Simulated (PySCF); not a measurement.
Where the electron goes

C5H8F2O.
Numbering: `[F:1][CH2:2][O:3][C@@H:4]1[CH2:5][CH2:6][C@H:7]1[F:8]` (hydrogens: H9, H10 on C2; H11 on C4; H12, H13 on C5; H14, H15 on C6; H16 on C7)

Theory: TDDFT CAM-B3LYP/def2-SVPD, vertical, gas phase, core orbitals frozen in the response (PySCF). One conformer (not necessarily the lowest) at the GFN2-xTB geometry, without solvent, vibrations or thermal averaging. Torsions of this conformer, `[F:1][CH2:2][O:3][C@@H:4]1[CH2:5][CH2:6][C@H:7]1[F:8]`: F1–C2–O3–C4 72°, C2–O3–C4–C5 -178°.

Frontier orbitals with the atoms that hold most of them (Löwdin shares over 4%, at most four atoms; ? is withheld):

| orbital | ε (eV) | atoms |
| --- | --- | --- |
| HOMO-3 | -11.46 | C5 19%, F1 16%, C6 14%, C2 12% |
| HOMO-2 | -10.85 | O3 26%, F1 13%, C2 10%, C4 10% |
| HOMO-1 | -10.65 | F8 20%, C7 17%, C6 15%, C5 14% |
| HOMO | -9.67 | ? |
| LUMO | ? | ? |
| LUMO+1 | 1.53 | H12 16%, C5 15%, H14 10%, C6 8% |
| LUMO+2 | 1.72 | C2 19%, O3 10%, H15 9%, H9 9% |

(1) Give the leading atoms of the HOMO.

(2) Give the leading atoms of the LUMO.

(3) What is the LUMO energy, and the HOMO–LUMO gap?

Answers

(1) O3 (bonded to 2 C) 38%; C7 (bonded to 2 C, F and H) 15%; C4 (bonded to 2 C, O and H) 14%; F8 (bonded to C) 9%. By element: oxygen 38%, carbon 29% or more, fluorine 9% or more.

(2) H16 (bonded to C) 13%; C7 (bonded to 2 C, F and H) 12%; C6 (bonded to 2 C and 2 H) 12%; H15 (bonded to C) 10%. By element: carbon 24% or more, hydrogen 23% or more.

(3) ε(LUMO) = 1.39 eV; the gap is 11.06 eV (0.4063 hartree).

**Question.** How does S1 compare with the orbital gap of 11.06 eV?

**Answer.** S1 is at 8.04 eV (f = 0.0069), 3.01 eV below the gap, made of HOMO→LUMO (51%), HOMO→LUMO+1 (33%), HOMO→LUMO+2 (8%). 

Next come S2 at 8.26 eV (f 0.0027), HOMO→LUMO (40%), HOMO→LUMO+1 (26%), HOMO→LUMO+2 (24%); S3 at 8.48 eV (f 0.037), HOMO→LUMO+2 (52%), HOMO→LUMO+1 (31%); S4 at 8.75 eV (f 0.010), HOMO→LUMO+3 (83%); S5 at 8.85 eV (f 0.0055), HOMO-1→LUMO (42%), HOMO-1→LUMO+1 (26%), HOMO-1→LUMO+2 (14%).

Hardware: Intel Xeon at 2.50 GHz, one thread, no GPU, shared host. Cost: 2.6 min wall, 2.3 min CPU, 1.0 GiB resident at most.
